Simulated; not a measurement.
Geometry optimisation, UKS revPBE/STO-3G.

input.yaml

```yaml
crystal:
  periodic: [false, false, false]
  atoms:
    - { symbol: B, position_ang: [-0.2618, 1.7357, -0.2824] }
    - { symbol: C, position_ang: [-0.0289, 0.256, -0.1125] }
    - { symbol: C, position_ang: [0.4732, -0.9683, -0.6932] }
    - { symbol: Cl, position_ang: [1.343, -1.7535, -2.0468] }
    - { symbol: Si, position_ang: [-0.128, -1.1291, 0.9004] }
    - { symbol: H, position_ang: [-0.8223, 2.4093, 0.5745] }
    - { symbol: H, position_ang: [0.0128, 2.3213, -1.2987] }
    - { symbol: H, position_ang: [-1.4167, -1.7405, 0.9481] }
    - { symbol: H, position_ang: [0.9172, -1.1773, 1.9936] }
magnetization:
  spin_polarized: true
basis:
  gaussian: { orbitals: STO-3G }
hamiltonian:
  xc: revpbe
relax:
  f_tol: 0.02
  max_steps: 40
```

Launched with:

```bash
$ dft run input.yaml --threads 1 --pin off --max-ram 2048MiB --backend cpu --events-out ev --progress --plain --runs-dir out
```

**Question.** Where does it end, and by what steps?

**Answer.** It converged. The force dipped under the threshold on the way, but the program's further checks kept it going. Limits of this set-up: minimal basis. After 28 steps the energy has fallen by 1.051 eV; H7 moved furthest, 0.79 Å.

```
step  energy less start (eV)  largest force component (eV/Å)  accepted
   0                  0.0000                           5.887       yes
   1                 -0.8173                           2.431       yes
   2                 -0.9492                           1.096       yes
   3                 -0.9115                           1.843        no
   4                 -1.0207                           0.164       yes
   5                 -1.0231                           0.071       yes
   6                 -1.0253                           0.091       yes
   7                 -1.0260                           0.070       yes
   8                 -1.0262                           0.017       yes
   9                 -1.0262                           0.003       yes
  10                 -1.0262                           0.027       yes
  11                 -1.0204                           0.431        no
  12                 -1.0265                           0.066       yes
  13                 -1.0264                           0.124        no
  14                 -1.0268                           0.044       yes
  15                 -1.0274                           0.082       yes
  16                 -1.0280                           0.199       yes
  17                 -1.0294                           0.158       yes
  18                 -1.0360                           0.088       yes
  19                 -1.0329                           0.551        no
  20                 -1.0397                           0.080       yes
  21                 -1.0426                           0.188       yes
  22                 -1.0463                           0.166       yes
  23                 -1.0484                           0.118       yes
  24                 -1.0495                           0.139       yes
  25                 -1.0492                           0.128        no
  26                 -1.0498                           0.104       yes
  27                 -1.0497                           0.087        no
  28                 -1.0507                           0.019       yes
```

```xyz
9
Properties=species:S:1:pos:R:3
B -0.265 1.736 -0.399
C 0.002 0.260 -0.198
C 0.542 -0.902 -0.659
Cl 1.644 -1.345 -2.017
Si -0.179 -1.222 0.966
H -0.046 2.507 0.475
H -0.751 2.133 -1.405
H -1.502 -1.829 1.056
H 0.643 -1.385 2.163
```

Whether the end is a true minimum wasn't checked by a vibrational analysis.

Time of the run: 39 s on 1 thread of AMD EPYC 9R45 96-Core Processor (Zen 5), with other jobs on the host, peak memory 0.18 GiB.
